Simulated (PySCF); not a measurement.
Hf(C5H4NH2)Cl3, C5H6Cl3HfN (singlet state).
Bonds: Hf1–C2, Hf1–C4, Hf1–C5, Hf1–C6, Hf1–C7, Hf1–Cl14, Hf1–Cl15, Hf1–Cl16, C2–N3, C2–C4, C2–C7, C4–C5, C5–C6, C6–C7. Hydrogens: H8, H9 on N3; H10 on C4; H11 on C5; H12 on C6; H13 on C7.

Method: PySCF 2.14.0, PBE0-D3(BJ)/def2-SVP geometry optimisation, gas phase, def2 core potentials past Kr; density fitting, grid level 1; the optimiser is geomeTRIC in internal coordinates, started from a GFN2-xTB structure with every atom displaced at random (about 0.03 Å).

Step 0: E = -45616.9258 eV
```
atom  x, y, z in Å  |  force x, y, z in eV/Å
Hf1     0.4392   -0.0341   -1.4020   -1.974   2.362  -0.153
C2     -0.8069   -0.0772    0.6786    0.915  -0.068   0.483
N3     -2.2388   -0.1696    0.5554    3.666  -0.635  -0.731
C4      0.2258   -1.1424    0.6507   -7.789  -2.625   1.263
C5      1.4370   -0.6286    0.6347    3.869   3.034   1.398
C6      1.3310    0.8137    0.6715    1.750  -0.830   0.822
C7     -0.0124    1.1376    0.6852   -3.582   1.229   0.756
H8     -2.6451    0.6562    0.9023   -1.013   1.067   0.577
H9     -2.5766   -1.0238    0.9488   -0.542  -0.435   0.318
H10    -0.1418   -2.2009    0.7992    0.908   0.951  -0.546
H11     2.3288   -1.1873    0.8131    0.861  -0.314  -0.292
H12     2.1785    1.4950    0.8332   -0.300  -0.175  -0.439
H13    -0.5334    2.1669    0.7829    1.252  -1.606  -0.434
Cl14    2.2990    0.0850   -2.5287    3.789   0.169  -1.814
Cl15   -0.6902    1.7079   -2.4806   -0.295   0.775   0.077
Cl16   -0.6283   -1.6323   -2.4778   -1.517  -2.898  -1.284
```

Step 1: E = -45618.4772 eV
```
atom  x, y, z in Å  |  force x, y, z in eV/Å
Hf1     0.4210   -0.0117   -1.4632   -0.159   0.337  -1.612
C2     -0.7993   -0.0573    0.7221    0.330  -0.336   0.094
N3     -2.1731   -0.1852    0.6028    0.427   0.304   0.237
C4      0.1324   -1.1494    0.6874   -1.618   0.406   0.216
C5      1.4190   -0.6035    0.6937    1.183   0.558   0.591
C6      1.3264    0.8203    0.7040    0.359  -0.988   0.366
C7     -0.0406    1.1508    0.7127   -0.975  -0.298  -0.086
H8     -2.6713    0.6373    0.9257   -0.201  -0.132  -0.086
H9     -2.5326   -1.0487    0.9940   -0.155   0.054  -0.086
H10    -0.2110   -2.1772    0.7853    0.366  -0.198  -0.247
H11     2.3401   -1.1674    0.8420    0.035   0.021  -0.347
H12     2.1704    1.4952    0.8225    0.010   0.105  -0.281
H13    -0.5038    2.1279    0.7763    0.115   0.321  -0.188
Cl14    2.5001    0.1072   -2.6364   -0.242  -0.046   0.451
Cl15   -0.7037    1.8209   -2.5123    0.222  -0.232   0.463
Cl16   -0.7081   -1.7933   -2.5902    0.301   0.122   0.516
```

**Question.** Estimate the geometry and energy of step 2. (The exact step hangs on the optimiser's Hessian estimate; all steps are aligned on step 1, rigid shifts and turns removed.)

**Answer.** E = -45618.6450 eV, largest force 0.831 eV/Å
```
atom  x, y, z in Å  |  force x, y, z in eV/Å
Hf1     0.4119   -0.0056   -1.4652    0.110   0.048  -0.823
C2     -0.8033   -0.0614    0.7353    0.150  -0.056   0.091
N3     -2.1714   -0.1685    0.6142   -0.116   0.063   0.258
C4      0.1240   -1.1438    0.6942   -0.526   0.031   0.100
C5      1.4387   -0.6082    0.6960    0.042   0.249   0.372
C6      1.3259    0.8010    0.7036    0.145  -0.226   0.270
C7     -0.0534    1.1450    0.7105   -0.099  -0.250  -0.085
H8     -2.7024    0.6467    0.9078    0.086  -0.098  -0.119
H9     -2.5722   -1.0303    0.9685    0.011   0.021  -0.127
H10    -0.1864   -2.1833    0.7539    0.182  -0.180  -0.158
H11     2.3691   -1.1709    0.7875   -0.082   0.012  -0.234
H12     2.1676    1.4858    0.7767   -0.011   0.122  -0.203
H13    -0.4981    2.1355    0.7441    0.112   0.158  -0.115
Cl14    2.5120    0.1210   -2.5848   -0.183  -0.058   0.320
Cl15   -0.7066    1.8266   -2.4424   -0.005   0.085   0.118
Cl16   -0.6897   -1.8237   -2.5335    0.186   0.079   0.334
```

The energy changes by -0.1677 eV. The first-order estimate −F·Δx gives -0.2450 eV and the mean of the old and new forces, exact on a quadratic surface, -0.1711 eV. The step makes an angle of 65° with the force vector and moves no atom by more than 0.070 Å.

What follows is the cost of the whole optimisation. On one thread of an Arm Neoverse N1, no GPU, shared host with 64 logical CPUs at a one-minute load of 61, this took 12 min and 0.99 GiB of memory at its peak.
